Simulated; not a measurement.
`ClC[SiH2][GeH3]` + `C=C=N` → `N=C=C[SiH2][GeH3]` + `CCl`  (formal exchange of groups at the Si–C bond)

Gas-phase electronic energies from the program, PBE0-D4/def2-TZVP geometries. CBS: MP2 limit from def2 TZ/QZ plus the TZ coupled-cluster correction, frozen cores. This one scheme is used for every species. DFT in def2-TZVPP. For Ge outer-core shells are correlated without core-valence functions, which leaves a few kJ/mol of doubt a bond. Scalar relativity is left out up to krypton. Each species was taken in one conformer, which may not be the lowest.

`ClC[SiH2][GeH3]`:

Z-matrix (Å, degrees):
```
C
Si 1 1.890
Cl 1 1.786 2 109.6
H 1 1.090 2 111.9 3 119.1
H 1 1.090 2 111.8 3 -119.0
Ge 2 2.378 1 110.3 3 56.7
H 2 1.491 1 107.9 3 177.2
H 2 1.486 1 108.8 3 -65.0
H 6 1.535 2 111.5 1 -73.4
H 6 1.539 2 109.8 1 47.2
H 6 1.539 2 110.0 1 166.1
```

`C=C=N`:

```xyz
6

C    -0.664    0.509   -0.491
C     0.286   -0.049    0.208
N     1.210   -0.462    0.885
H    -0.514    0.723   -1.540
H    -1.611    0.751   -0.027
H     1.293   -1.473    0.964
```

`N=C=C[SiH2][GeH3]`:

```xyz
12

N    -1.454   -1.215    2.706
C    -1.161   -0.407    1.848
C    -0.757    0.517    1.015
Si    0.904    0.406    0.207
Ge    0.678    0.181   -2.154
H    -1.942   -2.059    2.417
H    -1.439    1.333    0.795
H     1.613   -0.778    0.760
H     1.706    1.627    0.494
H     2.048    0.177   -2.856
H    -0.147    1.348   -2.727
H    -0.049   -1.129   -2.505
```

`CCl`:

```xyz
5

C    -0.068   -0.026    0.126
Cl    0.762    0.291   -1.408
H     0.650    0.071    0.937
H    -0.473   -1.035    0.100
H    -0.870    0.699    0.244
```

| level | ΔE (kJ/mol) |
| --- | --- |
| PBE0-D4 | -32.7 |
| ωB97X-V | -30.1 |
| B2PLYP | -34.8 |
| CCSD(T)/def2-TZVPP | -31.3 |

**Question.** What does CCSD(T)/CBS give? (Estimate.)

**Answer.** The calculation gave: -30.7 kJ/mol. The listed levels differ from it by -2.0, 0.6, -4.1, -0.6 kJ/mol.

Largest T1 diagnostic among the species: 0.015.

CCSD(T)/CBS has its own doubt, a few kJ/mol and more with outer-core shells, so smaller differences from it don't rank the levels.

Wall times of runs on species here (5 to 12 atoms): PBE0-D4/def2-TZVPP single point (4 runs), 0.6 to 4.4 s each; wB97X-V/def2-TZVPP single point (4 runs), 1.6 to 11 s each; PBE0-D4/def2-TZVP vibrational analysis (2 runs), 15 to 16 s each; PBE0-D4/def2-TZVP relaxation (4 runs), 6.5 to 83 s each; CCSD(T)/def2-TZVPP single point (4 runs), 3 s to 6.1 min each. They ran on 2 to 4 threads of Arm Neoverse V1 or Arm Neoverse V2 (where recorded). Some hosts were shared, and the program was a development build.
